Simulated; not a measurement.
Reaction (redistribution): `C[Te][Te]C` + `CC[SiH2][SiH3]` → `C[Te][SiH2][SiH3]` + `CC[Te]C`

Program: an electronic-structure code. Geometries: PBE0-D4/def2-TZVP. ΔE: electronic, gas phase. CBS: MP2 limit from def2 TZ/QZ plus the TZ coupled-cluster correction, frozen cores. Functionals use def2-TZVPP. Elements past krypton have def2 core potentials. For Te outer-core shells are correlated without core-valence functions, which leaves a few kJ/mol of doubt a bond. Each species was taken in one conformer, which may not be the lowest.

`C[Te][Te]C`:

Cartesian coordinates in Å:
```
C -1.161 -0.731 -1.752
Te -1.439 1.091 -0.649
Te 1.114 1.562 0.010
C 1.199 0.420 1.827
H -0.457 -0.553 -2.561
H -0.801 -1.511 -1.086
H -2.136 -1.005 -2.156
H 1.064 -0.635 1.603
H 0.430 0.775 2.507
H 2.187 0.587 2.257
```

`CC[SiH2][SiH3]`:

Cartesian coordinates in Å:
```
C 0.281 0.783 -1.681
C 1.082 0.758 -0.384
Si 0.035 0.424 1.146
Si -1.060 -1.643 1.017
H -0.503 1.544 -1.651
H -0.206 -0.176 -1.872
H 0.919 1.003 -2.541
H 1.867 -0.005 -0.432
H 1.597 1.712 -0.233
H -0.991 1.496 1.300
H 0.888 0.436 2.369
H -0.071 -2.743 0.843
H -1.998 -1.683 -0.138
H -1.840 -1.906 2.257
```

`C[Te][SiH2][SiH3]`:

```xyz
12

C     0.983    1.330   -1.577
Te    1.061   -0.812   -1.744
Si   -0.859   -1.203   -0.205
Si   -0.341   -0.416    1.933
H     0.024    1.690   -1.942
H     1.786    1.717   -2.202
H     1.144    1.628   -0.544
H    -1.068   -2.676   -0.187
H    -2.092   -0.550   -0.727
H     0.101    1.003    1.846
H     0.771   -1.227    2.497
H    -1.510   -0.484    2.852
```

`CC[Te]C`:

Z-matrix (Å, degrees):
```
C
C 1 1.515
H 1 1.094 2 110.5
H 1 1.093 2 111.5 3 119.7
H 1 1.093 2 111.5 3 -119.7
Te 2 2.151 1 111.0 3 -180.0
H 2 1.091 1 111.5 3 -60.8
H 2 1.091 1 111.5 3 60.9
C 6 2.137 2 94.6 1 -179.9
H 9 1.088 6 109.9 2 61.1
H 9 1.089 6 107.3 2 -179.9
H 9 1.088 6 109.9 2 -60.9
```

(1) Is it downhill or uphill in electronic energy at CCSD(T)/CBS, and by how much? (An estimate is asked.)

(2) What do these levels give: r2SCAN-D4, PBE0-D4, ωB97X-V, HF/def2-TZVPP, MP2/def2-TZVPP, CCSD(T)/def2-TZVPP? (An estimate is asked.)

Largest T1 diagnostic among the species: 0.011.

## Answers

(1) The calculation gave: Uphill: ΔE = +40.4 kJ/mol.

(2) The program gave: r2SCAN-D4 44.9, PBE0-D4 43.4, ωB97X-V 41.8, HF/def2-TZVPP 46.2, MP2/def2-TZVPP 33.8, CCSD(T)/def2-TZVPP 34.4 kJ/mol.

In def2-TZVPP, CCSD(T) changes the Hartree–Fock value by −11.9 kJ/mol (the triples alone add −1.1 kJ/mol) and MP2 changes it by −12.4 kJ/mol.

Wall times of runs on species here (10 to 14 atoms): PBE0-D4/def2-TZVPP single point (4 runs), 2.3 to 4.4 s each; r2SCAN-D4/def2-TZVPP single point (4 runs), 3.8 to 6.5 s each; wB97X-V/def2-TZVPP single point (4 runs), 6.5 to 11 s each; PBE0-D4/def2-TZVP relaxation (4 runs), 17 to 41 s each; PBE0-D4/def2-TZVP vibrational analysis (3 runs), 2.1 to 3.1 min each; CCSD(T)/def2-TZVPP single point (4 runs), 2.6 to 5.2 min each. They ran on 4 threads of various AMD EPYC and Arm Neoverse processors. The hosts were shared with other jobs. The program was a development build.
